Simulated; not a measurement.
# Nudged elastic band run: CH₇NSi₂

Input:

```yaml
crystal:
  periodic: [false, false, false]
  atoms:
    - { symbol: C, position_ang: [-0.687092, 1.021427, -0.064588] }
    - { symbol: "N", position_ang: [0.532424, 0.697122, -0.830825] }
    - { symbol: Si, position_ang: [1.110429, -0.902935, -0.410449] }
    - { symbol: Si, position_ang: [-0.701845, -0.583062, 1.034201] }
    - { symbol: H, position_ang: [-0.592596, 1.956016, 0.523231] }
    - { symbol: H, position_ang: [-1.594003, 1.110398, -0.696404] }
    - { symbol: H, position_ang: [0.832864, 1.341168, -1.563447] }
    - { symbol: H, position_ang: [1.027351, -1.962428, -1.48528] }
    - { symbol: H, position_ang: [2.523902, -0.971766, 0.113579] }
    - { symbol: H, position_ang: [-0.447416, -0.336539, 2.494145] }
    - { symbol: H, position_ang: [-1.938618, -1.426601, 0.906538] }
basis:
  gaussian: { orbitals: "6-31G*" }
hamiltonian:
  xc: pbe
  dispersion: d4
neb:
  order_check: false
  images: 7
  f_tol: 0.05
  max_iterations: 60
  final_atoms:
    - { symbol: C, position_ang: [-0.98018836, 0.63869712, -0.18663942] }
    - { symbol: "N", position_ang: [0.41137098, 0.94626473, -0.6565797] }
    - { symbol: Si, position_ang: [1.0197609, -0.78644591, -0.17070434] }
    - { symbol: Si, position_ang: [-0.92885389, -0.67122733, 1.06592944] }
    - { symbol: H, position_ang: [0.91980629, 1.73876057, -0.20924529] }
    - { symbol: H, position_ang: [-1.71695311, 1.41770967, -0.41172069] }
    - { symbol: H, position_ang: [0.47031461, 1.11724461, -1.67533855] }
    - { symbol: H, position_ang: [1.07377205, -1.52703622, -1.47720577] }
    - { symbol: H, position_ang: [2.47296382, -0.61048517, 0.23603452] }
    - { symbol: H, position_ang: [-0.75448489, -0.52100032, 2.57432189] }
    - { symbol: H, position_ang: [-1.92210838, -1.79968176, 0.93184891] }
  initial_path:
    images:
      - { positions_ang: [[-0.687092, 1.021427, -0.064588], [0.532424, 0.697122, -0.830825], [1.110429, -0.902935, -0.410449], [-0.701845, -0.583062, 1.034201], [-0.592596, 1.956016, 0.523231], [-1.594003, 1.110398, -0.696404], [0.832864, 1.341168, -1.563447], [1.027351, -1.962428, -1.48528], [2.523902, -0.971766, 0.113579], [-0.447416, -0.336539, 2.494145], [-1.938618, -1.426601, 0.906538]] }
      - { positions_ang: [[-0.71908756, 0.97686647, -0.07985144], [0.54334252, 0.73922768, -0.74564967], [1.06464609, -0.87578772, -0.39648498], [-0.69301254, -0.5866232, 1.04759915], [-0.44178398, 1.91781963, 0.45418587], [-1.58184054, 1.00505634, -0.76670626], [0.83115469, 1.31267784, -1.52600192], [0.95183197, -1.82329125, -1.52882614], [2.48002723, -0.95646426, 0.13714997], [-0.44354964, -0.30408427, 2.5000733], [-1.92632825, -1.46259725, 0.92521313]] }
      - { positions_ang: [[-0.75108312, 0.93230593, -0.09511488], [0.55426105, 0.78133336, -0.66047434], [1.01886318, -0.84864044, -0.38252097], [-0.68418008, -0.5901844, 1.0609973], [-0.29097195, 1.87962325, 0.38514074], [-1.56967807, 0.89971469, -0.83700852], [0.82944539, 1.28418768, -1.48855683], [0.87631294, -1.6841545, -1.57237229], [2.43615246, -0.94116252, 0.16072093], [-0.43968328, -0.27162954, 2.5060016], [-1.91403851, -1.49859351, 0.94388826]] }
      - { positions_ang: [[-0.78307867, 0.8877454, -0.11037833], [0.56517957, 0.82343904, -0.57529901], [0.97308027, -0.82149316, -0.36855695], [-0.67534762, -0.5937456, 1.07439545], [-0.14015993, 1.84142688, 0.31609561], [-1.55751561, 0.79437303, -0.90731079], [0.82773608, 1.25569752, -1.45111175], [0.80079391, -1.54501774, -1.61591843], [2.39227769, -0.92586078, 0.1842919], [-0.43581692, -0.23917482, 2.51192991], [-1.90174876, -1.53458976, 0.96256339]] }
      - { positions_ang: [[-0.81507423, 0.84318487, -0.12564177], [0.57609809, 0.86554472, -0.49012368], [0.92729736, -0.79434589, -0.35459294], [-0.66651516, -0.59730681, 1.0877936], [0.01065209, 1.8032305, 0.24705049], [-1.54535315, 0.68903137, -0.97761305], [0.82602678, 1.22720736, -1.41366667], [0.72527487, -1.40588099, -1.65946458], [2.34840291, -0.91055904, 0.20786287], [-0.43195056, -0.20672009, 2.51785821], [-1.88945902, -1.57058602, 0.98123852]] }
      - { positions_ang: [[-0.85635276, 0.79206293, -0.14089118], [0.53491632, 0.88572472, -0.53173769], [0.95041325, -0.79237089, -0.30862079], [-0.73209984, -0.61578694, 1.08232756], [0.23794064, 1.78711302, 0.13297654], [-1.58825314, 0.87120095, -0.83613996], [0.73709874, 1.19971667, -1.47908464], [0.81239917, -1.4361698, -1.61389987], [2.37954314, -0.83554057, 0.21490578], [-0.51258414, -0.28529015, 2.53197413], [-1.89762136, -1.62785995, 0.96889112]] }
      - { positions_ang: [[-0.8976313, 0.740941, -0.15614059], [0.49373454, 0.90590473, -0.57335169], [0.97352913, -0.7903959, -0.26264864], [-0.79768452, -0.63426707, 1.07686152], [0.46522919, 1.77099553, 0.0189026], [-1.63115313, 1.05337052, -0.69466687], [0.6481707, 1.17222599, -1.54450261], [0.89952346, -1.4664586, -1.56833517], [2.41068336, -0.7605221, 0.22194869], [-0.59321773, -0.36386021, 2.54609005], [-1.9057837, -1.68513389, 0.95654371]] }
      - { positions_ang: [[-0.93890983, 0.68981906, -0.17139001], [0.45255276, 0.92608473, -0.61496569], [0.99664502, -0.7884209, -0.21667649], [-0.86326921, -0.6527472, 1.07139548], [0.69251774, 1.75487805, -0.09517135], [-1.67405312, 1.2355401, -0.55319378], [0.55924265, 1.1447353, -1.60992058], [0.98664775, -1.49674741, -1.52277047], [2.44182359, -0.68550364, 0.22899161], [-0.67385131, -0.44243026, 2.56020597], [-1.91394604, -1.74240782, 0.94419631]] }
      - { positions_ang: [[-0.98018836, 0.63869712, -0.18663942], [0.41137098, 0.94626473, -0.6565797], [1.0197609, -0.78644591, -0.17070434], [-0.92885389, -0.67122733, 1.06592944], [0.91980629, 1.73876057, -0.20924529], [-1.71695311, 1.41770967, -0.41172069], [0.47031461, 1.11724461, -1.67533855], [1.07377205, -1.52703622, -1.47720577], [2.47296382, -0.61048517, 0.23603452], [-0.75448489, -0.52100032, 2.57432189], [-1.92210838, -1.79968176, 0.93184891]] }
```

Run as:

```bash
$ dft run input.yaml --threads 2 --pin off --max-ram 3072MiB --backend cpu --events-out ev --progress --plain --runs-dir out
```

Output, in part (warnings, iteration lines, the closing report on the highest movable image, with atoms numbered from 0):

```
NEB end point (image 0): max|allowed force component| = 8.703e-3 eV/Å (the criterion of neb.relax_end_points is 1.000e-2)
NEB end point (image 8): max|allowed force component| = 1.233e-2 eV/Å (the criterion of neb.relax_end_points is 1.000e-2)
NEB iter   1: max|band force component| = 4.991e0 eV/Å  barrier→ = 4.5159 eV  barrier← = 2.4927 eV  Δτ_max = 0.2000 Å  (255 SCF iters)
NEB iter   2: max|band force component| = 2.464e0 eV/Å  barrier→ = 3.4858 eV  barrier← = 1.4625 eV  Δτ_max = 0.2000 Å  (215 SCF iters)
NEB iter   3: max|band force component| = 1.531e0 eV/Å  barrier→ = 3.1161 eV  barrier← = 1.0928 eV  Δτ_max = 0.1566 Å  (205 SCF iters)
NEB iter   4: max|band force component| = 7.472e-1 eV/Å  barrier→ = 3.0564 eV  barrier← = 1.0331 eV  Δτ_max = 0.0560 Å  (204 SCF iters)
NEB iter   5: max|band force component| = 1.316e0 eV/Å  barrier→ = 3.0608 eV  barrier← = 1.0375 eV  CI = image 5  Δτ_max = 0.1304 Å  (209 SCF iters)
NEB iter   6: max|band force component| = 6.933e-1 eV/Å  barrier→ = 3.2286 eV  barrier← = 1.2053 eV  CI = image 5  Δτ_max = 0.1811 Å  (211 SCF iters)
NEB iter   7: max|band force component| = 5.693e-1 eV/Å  barrier→ = 3.2028 eV  barrier← = 1.1796 eV  CI = image 5  Δτ_max = 0.0426 Å  (200 SCF iters)
NEB iter   8: max|band force component| = 3.685e-1 eV/Å  barrier→ = 3.1975 eV  barrier← = 1.1743 eV  CI = image 5  Δτ_max = 0.0364 Å  (208 SCF iters)
NEB iter   9: max|band force component| = 1.385e-1 eV/Å  barrier→ = 3.1954 eV  barrier← = 1.1721 eV  CI = image 5  Δτ_max = 0.0156 Å  (209 SCF iters)
NEB iter  10: max|band force component| = 5.485e-2 eV/Å  barrier→ = 3.1954 eV  barrier← = 1.1721 eV  CI = image 5  Δτ_max = 0.0056 Å  (216 SCF iters)
NEB iter  11: max|band force component| = 2.455e-2 eV/Å  barrier→ = 3.1952 eV  barrier← = 1.1719 eV  CI = image 5  Δτ_max = 0.0000 Å  (402 SCF iters)
Total energy: -18380.18389635 eV, -675.4592996546 hartree
Atom 0 at    -0.900087     0.959806     0.068584 Å, force     0.008854     0.010874    -0.012855 eV/Å
Atom 1 at     0.589283     0.895434    -0.768169 Å, force    -0.012839     0.025498     0.010628 eV/Å
Atom 2 at     1.106508    -0.759560    -0.194112 Å, force     0.006872    -0.024630    -0.001039 eV/Å
Atom 3 at    -0.846761    -0.597006     1.077686 Å, force    -0.001308    -0.005056     0.009813 eV/Å
Atom 4 at     0.348255     1.671082     0.022959 Å, force    -0.001727     0.006146    -0.007120 eV/Å
Atom 5 at    -1.683875     1.291176    -0.621444 Å, force    -0.000538    -0.002054     0.002763 eV/Å
Atom 6 at     0.528881     1.169591    -1.755843 Å, force     0.000258    -0.005929    -0.001558 eV/Å
Atom 7 at     0.911839    -1.647262    -1.392604 Å, force    -0.002487    -0.000069     0.001045 eV/Å
Atom 8 at     2.564128    -0.826228     0.177275 Å, force     0.001797     0.000672     0.003388 eV/Å
Atom 9 at    -0.802695    -0.424268     2.570694 Å, force     0.002968    -0.002091    -0.001576 eV/Å
Atom 10 at    -1.750076    -1.789965     0.835675 Å, force    -0.001850    -0.003361    -0.003490 eV/Å
Dipole moment:     0.222270     0.037087    -0.425526 e Å
```

The forces met the threshold. Neighbouring images differ by up to 1.5 eV, so the band resolves the path poorly. A vibrational analysis at the climbing image gives one clearly imaginary mode, 1379i cm⁻¹: a first-order saddle point. The orbitals stay closed-shell, which can raise the energy where a bond breaks towards radicals; this wasn't checked here.

Final band (atoms are numbered from 1 in the order of the input):

```
image  path coordinate (Å)  energy (eV)  C1–H5 (Å)  N2–H5 (Å)
    0                 0.00         0.00       1.11       2.16
    1                 0.40         0.00       1.11       2.17
    2                 0.79         0.07       1.11       2.13
    3                 1.19         0.70       1.09       1.87
    4                 1.59         2.23       1.15       1.51
    5                 1.98         3.20       1.44       1.13
    6                 2.35         2.70       1.80       1.02
    7                 2.72         2.09       2.11       1.03
    8                 3.08         2.02       2.20       1.04
```

The run took 120 s on 2 threads of Arm Neoverse V2 (shared host), peak memory 0.13 GiB.
